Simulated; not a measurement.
Spin polarisation of the 7p2 shell in Fl. Start: [Rn] 5f14 6d10 7s2 7p(up 1, down 1); electrons of 7p are moved from spin down to spin up, other shells keep equal spins. Method: non-relativistic Kohn-Sham, r2SCAN, spin-polarised, spherical densities, point nucleus; meta-GGA in the generalised Kohn-Sham scheme; computed with a radial shooting solver on a logarithmic mesh with Libxc functionals.

| moment (Bohr magnetons) | E - E(0) (eV) | e(7p up) (eV) | e(7p down) (eV) | 7s down minus up (eV) | 6d down minus up (eV) | 6p down minus up (eV) |
|---|---|---|---|---|---|---|
| 0 | 0.000 | -3.632 | -3.632 | 0.000 | 0.000 | 0.000 |
| 0.5 | -0.047 | -3.807 | -3.429 | 0.367 | 0.028 | 0.011 |
| 1 | -0.190 | -3.957 | -3.192 | 0.734 | 0.057 | 0.022 |
| 1.5 | -0.431 | -4.084 | -2.908 | 1.098 | 0.086 | 0.032 |
| 2 | -0.789 | -4.193 | -2.435 | 1.457 | 0.116 | 0.042 |

At moment 2 the spin-polarisation energy is -0.789 eV and the 7p exchange splitting 1.758 eV, that is 0.879 eV per Bohr magneton; E = -I m^2/4 would give I = 0.789 eV.

Timing: 5 timed runs behind this took 0.22 to 0.24 s of wall time each (median 0.24 s), on one thread (processor not recorded).
